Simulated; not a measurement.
Input (CAM-B3LYP/def2-TZVPD):

Input:
```yaml
crystal:
  periodic: [false, false, false]
  atoms:
    - {symbol: C, position_ang: [3.11326571, 0.14954287, -0.08124591]}
    - {symbol: C, position_ang: [1.78748662, -0.42601301, 0.41762549]}
    - {symbol: C, position_ang: [0.56009803, 0.23708908, -0.20525635]}
    - {symbol: C, position_ang: [-0.77908281, -0.31435423, 0.27151064]}
    - {symbol: C, position_ang: [-2.03191807, 0.37024336, -0.37131236]}
    - {symbol: O, position_ang: [-3.19506019, -0.10216955, 0.03684895]}
    - {symbol: H, position_ang: [3.20417429, 0.03554581, -1.16536467]}
    - {symbol: H, position_ang: [3.97605337, -0.34183615, 0.37951201]}
    - {symbol: H, position_ang: [3.18138251, 1.21880918, 0.13921465]}
    - {symbol: H, position_ang: [1.73579525, -0.32707519, 1.50780067]}
    - {symbol: H, position_ang: [1.75842817, -1.50209168, 0.21231375]}
    - {symbol: H, position_ang: [0.62019035, 0.13877398, -1.29726365]}
    - {symbol: H, position_ang: [0.59753031, 1.31519760, -0.00022533]}
    - {symbol: H, position_ang: [-0.86930234, -0.20557939, 1.35979613]}
    - {symbol: H, position_ang: [-0.84652172, -1.38826372, 0.05585521]}
    - {symbol: H, position_ang: [-1.83666055, 0.28974363, -1.49612697]}
    - {symbol: H, position_ang: [-1.85968495, 1.48508394, -0.17823249]}
basis:
  gaussian:
    orbitals: def2-TZVPD
hamiltonian:
  xc: {name: CAM-B3LYP}
total_charge: -1
output: {forces: true}
```

End of the output:

```
integrals: 0.37 GiB planned
1615 factors; their error is unknown
integrals: 0.42 GiB planned
786 factors; integrals over basis functions are off by at most 2.3e-5 eV
0.46 GiB of the device are held for the grids
2.16 GiB of device memory are held for the factors and their scratch space
mean field: 2.42 GiB planned
mean field evaluation 1: about -7403.4018 eV, gradient 5.7e1 eV
mean field evaluation 2: about -7270.6925 eV, gradient 1.6e2 eV
mean field evaluation 4: about -7409.1837 eV, gradient 2.2e1 eV
mean field evaluation 8: about -7410.5105 eV, gradient 4.7e-1 eV
mean field evaluation 16: about -7410.4684 eV, gradient 1.3e-3 eV
mean field -7410.46838781 eV, -272.3296902563 hartree, gradient 8.3e-5 eV, S^2 0.000000; 0 other end points of the search recorded, 0 dependent functions left out
the calculation of the forces begins
reference -7410.46855356 eV, -272.3296963472 hartree; 25, 25 occupied and 299, 299 virtual orbitals, 1615 factors
Total energy: -7410.46855356 eV, -272.3296963472 hartree
Atom 0 at     3.113266     0.149543    -0.081246 Å, force    -0.093488    -0.026028     0.021974 eV/Å
Atom 1 at     1.787487    -0.426013     0.417625 Å, force     0.012919     0.045445    -0.040994 eV/Å
Atom 2 at     0.560098     0.237089    -0.205256 Å, force    -0.017687    -0.019412     0.017298 eV/Å
Atom 3 at    -0.779083    -0.314354     0.271511 Å, force    -0.081863     0.053852    -0.050275 eV/Å
Atom 4 at    -2.031918     0.370243    -0.371312 Å, force     0.630067     0.186774    -0.158398 eV/Å
Atom 5 at    -3.195060    -0.102170     0.036849 Å, force    -0.181979    -0.043607     0.036373 eV/Å
Atom 6 at     3.204174     0.035546    -1.165365 Å, force    -0.004680     0.000926     0.039552 eV/Å
Atom 7 at     3.976053    -0.341836     0.379512 Å, force    -0.050942     0.017250    -0.016536 eV/Å
Atom 8 at     3.181383     1.218809     0.139215 Å, force    -0.003904    -0.039349    -0.004852 eV/Å
Atom 9 at     1.735795    -0.327075     1.507801 Å, force    -0.000512     0.000246    -0.042264 eV/Å
Atom 10 at     1.758428    -1.502092     0.212314 Å, force    -0.001317     0.042071     0.003850 eV/Å
Atom 11 at     0.620190     0.138774    -1.297264 Å, force     0.003409     0.000276     0.040944 eV/Å
Atom 12 at     0.597530     1.315198    -0.000225 Å, force     0.004197    -0.040656    -0.004185 eV/Å
Atom 13 at    -0.869302    -0.205579     1.359796 Å, force     0.005284    -0.005337    -0.042062 eV/Å
Atom 14 at    -0.846522    -1.388264     0.055855 Å, force     0.004384     0.041427     0.009497 eV/Å
Atom 15 at    -1.836661     0.289744    -1.496127 Å, force    -0.113763    -0.012470     0.199193 eV/Å
Atom 16 at    -1.859685     1.485084    -0.178232 Å, force    -0.110124    -0.201408    -0.009115 eV/Å
Dipole moment:     2.517350     0.018646     0.027068 e Å
```
